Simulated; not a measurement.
Reactions of CH₆S₂Si, SMILES `CS[SiH2]S`.

Gas-phase electronic energies from the program, PBE0-D4/def2-TZVP geometries. CBS: MP2 limit from def2 TZ/QZ plus the TZ coupled-cluster correction, frozen cores. This one scheme is used for every species. DFT in def2-TZVPP. B3LYP here is the variant with VWN-RPA as its local correlation; programs differ in this. Elements past krypton have def2 core potentials. For Te, Ti outer-core shells are correlated without core-valence functions, which leaves a few kJ/mol of doubt a bond. Scalar relativity is left out up to krypton. One conformer a species, not always the lowest.

| reaction | B3LYP-D4 (kJ/mol) | CCSD(T)/CBS(def2) (kJ/mol) |
| --- | --- | --- |
| `CS[SiH2]S` + `[OH][Ti]([F])([SH])[Cl]` → `C[O][Ti]([F])([SH])[Cl]` + `S[SiH2]S` | 23 | 27 |
| `CS[SiH2]S` + `O[SiH2][SiH3]` → `[SiH3][SiH2]O[SiH2]S` + CH₃SH | -57 | -53 |
| `CS[SiH2]S` + silanol → `O[SiH2][SiH2]S` + CH₃SH | 66 | 70 |
| `CS[SiH2]S` + `BO` → `BO[SiH2]S` + CH₃SH | -25 | -24 |
| `CS[SiH2]S` + `BC` → `CB[SiH2]SC` + H₂S | 78 | 79 |
| `CS[SiH2]S` + `BNC` → `BN(C)[SiH2]S` + CH₃SH | 32 | 29 |
| `CS[SiH2]S` + propane → `CCC[SiH2]S` + CH₃SH | 71 | 69 |
| `CS[SiH2]S` + CH₃OH → `CO[SiH2]S` + CH₃SH | -30 | -28 |
| `CS[SiH2]S` + `[NH2][AlH2]` → `CS[SiH2][AlH][NH2]` + H₂S | 60 | 61 |
| `CS[SiH2]S` + `C=NC[TeH]` → `C/C=N\C[TeH]` + `S[SiH2]S` | -15 | -18 |

Largest T1 diagnostic: 0.025, for `[OH][Ti]([F])([SH])[Cl]`, so its coupled-cluster energy is less sure.

Wall times of runs on species here (3 to 15 atoms): PBE0-D4/def2-TZVPP single point (24 runs), 0.25 to 21 s each on 2 to 4 threads, plus one NVIDIA H100 GPU for 2 of the runs; PBE0-D4/def2-TZVP vibrational analysis (17 runs), 2.9 s to 4.3 min each on 2 to 4 threads, plus one NVIDIA H100 GPU for one of the runs. They ran on various AMD EPYC, Arm Neoverse and Intel Xeon processors (where recorded). Some hosts and some GPUs were shared with other jobs. The program was a development build.
